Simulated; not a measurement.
Input (RI-MP2/cc-pV(T+d)Z):
A basis named .json is the Basis Set Exchange file of that set.

Input:
```yaml
crystal:
  periodic: [false, false, false]
  atoms:
    - {symbol: C, position_ang: [-2.26988681, -0.09702818, -0.04211232]}
    - {symbol: C, position_ang: [-0.78505281, -0.16716999, 0.11031537]}
    - {symbol: C, position_ang: [-0.05456739, -0.98901595, 0.92118721]}
    - {symbol: C, position_ang: [1.35086930, -0.78860325, 0.81609712]}
    - {symbol: C, position_ang: [1.67499178, 0.18757973, -0.07732554]}
    - {symbol: S, position_ang: [0.26626179, 0.86857042, -0.79622816]}
    - {symbol: H, position_ang: [-2.65873567, 0.88955254, 0.21978975]}
    - {symbol: H, position_ang: [-2.74182066, -0.82854220, 0.61398383]}
    - {symbol: H, position_ang: [-2.58350762, -0.31225602, -1.06605402]}
    - {symbol: H, position_ang: [-0.51183624, -1.71810334, 1.57587329]}
    - {symbol: H, position_ang: [2.08416424, -1.34648794, 1.38042302]}
    - {symbol: H, position_ang: [2.65342293, 0.54413595, -0.35333640]}
basis:
  gaussian:
    orbitals: cc-pV_T+d_Z.json
    fitting: {mean_field: def2-universal-jkfit, correlation: cc-pVTZ-RIFIT.json}
magnetization: {spin_polarized: false}
correlation: {method: mp2, electrons: outside_noble_gas}
```

Output:

```
Functional definition: HF
integrals: 0.34 GiB planned
611 factors; integrals over basis functions are off by at most 1.3e0 eV
0.59 GiB of device memory are held for the factors and their scratch space
mean field: 0.99 GiB planned
mean field evaluation 1: about -16062.4257 eV, gradient 3.7e1 eV
mean field evaluation 2: about -16065.5180 eV, gradient 1.9e1 eV
mean field evaluation 4: about -16066.5002 eV, gradient 1.4e0 eV
mean field evaluation 8: about -16066.5102 eV, gradient 2.5e-6 eV
mean field -16066.51019419 eV, -590.4333593648 hartree, gradient 2.5e-6 eV, S^2 0.000000; 0 other end points of the search recorded, 0 dependent functions left out; unrestricted orbitals would lower it
10 core orbitals not correlated
707 factors; their error is unknown
reference -16066.51019419 eV, -590.4333593648 hartree; 16, 16 occupied and 247, 247 virtual orbitals, 707 factors
second order -26.89542391 eV of doubles, -0.00000000 eV of singles
Total energy: -16093.40561810 eV, -591.4217479630 hartree
```
